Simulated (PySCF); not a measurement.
Geometry (Å), X unknown:
```csv
atom,x,y,z
X1,0.00,-0.09,-1.15
C2,1.58,-0.05,0.34
C3,2.94,0.14,-0.30
H4,1.53,-1.00,0.89
H5,1.34,0.77,1.02
H6,3.73,0.13,0.47
H7,3.18,-0.67,-1.01
H8,3.01,1.09,-0.84
C9,-1.58,-0.05,0.34
C10,-2.96,-0.07,-0.29
H11,-1.42,0.87,0.94
H12,-1.42,-0.92,1.00
H13,-3.74,-0.04,0.48
H14,-3.11,0.80,-0.96
H15,-3.11,-0.98,-0.89
```

Total charge 0, multiplicity 1, PBE0-D3(BJ)/def2-SVP geometry.

GIAO shieldings of the other atoms, PBE0, x2c-TZVPall-2c with free s on X and pcSseg-1 elsewhere, two-component X2C with screened spin–orbit coupling, gas phase (PySCF).

```json
{"atoms": "C2/C9", "spin-free (ppm)": "163.9", "with spin–orbit (ppm)": "187.0"}
{"atoms": "C3/C10", "spin-free (ppm)": "169.0", "with spin–orbit (ppm)": "168.1"}
{"atoms": "H4/H5/H11/H12", "spin-free (ppm)": "28.95", "with spin–orbit (ppm)": "28.39"}
{"atoms": "H6/H7/H8/H13/H14/H15", "spin-free (ppm)": "29.93", "with spin–orbit (ppm)": "29.95"}
```

The difference holds spin–orbit coupling.

Problem. What is X, and roughly what is its own shielding with spin–orbit coupling?

Solution. X is tellurium (Te); σ = 3639 ppm at X1. The compound is SMILES CC[Te]CC, C₄H₁₀Te.

Of two timed runs behind this (inputs of 15 atoms), the shorter needed 64 s of wall time and the longer 3.6 min, on one thread of Arm Neoverse V1. The hosts were shared with other jobs.
